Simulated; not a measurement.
All-electron atom: Ra LXX in [Ar] 3d1 (the NIST ground configuration).

All-electron calculation, scalar-relativistic Kohn-Sham, PBE, spin-polarised, spherical densities, finite nucleus; open shells are filled with parallel spins first (spin-orbit coupling, left out, can overturn this in heavy ions); Fermi nuclear charge, rms radius 5.7211 fm. Program: a radial shooting solver on a logarithmic mesh with Libxc functionals.

Energy parts (Ry):
| part | energy |
|---|---|
| total | -38974.7978 |
| kinetic | 46478.0625 |
| electron-nucleus | -88949.6660 |
| Hartree | 3954.7835 |
| exchange-correlation | -457.9777 |

Orbitals (lengths in bohr, moments of r in powers of bohr; r(max) is where P^2 peaks):
| orbital | occ. | eigenvalue (Ry) | r(max) | <r^4> |
|---|---|---|---|---|
| 1s up | 1 | -8067.141 | 0.008785 | 2.473e-07 |
| 1s down | 1 | -8067.135 | 0.008785 | 2.473e-07 |
| 2s up | 1 | -1810.782 | 0.05150 | 0.00003335 |
| 2s down | 1 | -1810.263 | 0.05149 | 0.00003332 |
| 2p up | 3 | -1591.485 | 0.04345 | 0.00002873 |
| 2p down | 3 | -1591.052 | 0.04344 | 0.00002870 |
| 3s up | 1 | -705.1109 | 0.1410 | 0.0009577 |
| 3s down | 1 | -704.4756 | 0.1410 | 0.0009594 |
| 3p up | 3 | -641.9085 | 0.1411 | 0.001033 |
| 3p down | 3 | -641.2802 | 0.1411 | 0.001035 |
| 3d up | 1 | -593.6062 | 0.1130 | 0.0007050 |
| 3d down | 0 | -592.7947 | 0.1131 | 0.0007072 |

The highest occupied level is 3d up at -8076.4 eV. For comparison, the ionisation energy in NIST's Atomic Spectra Database is 8250 eV (theoretical). In exact Kohn-Sham theory the highest level is minus the ionisation energy, but local and semilocal functionals leave it too shallow, through self-interaction and a potential that decays too fast; potentials with the right tail come closer. The electron density at the nucleus is 4.829e+06 e/bohr^3 (large components only). The density falls to 0.001 e/bohr^3 at r = 0.49 bohr. The spin density at the nucleus is -50.5 e/bohr^3 (1s -7.8, 2s -170.8, 3s 128.1). Spin moment in Bohr magnetons: 1. Summed over all electrons, <r^2> = 0.2603 bohr^2, which gives a Langevin (diamagnetic) susceptibility term of -0.206 x 10^-6 cm^3/mol.

Time and hardware: the calculation behind this took 0.12 s of wall time on one thread (processor not recorded).
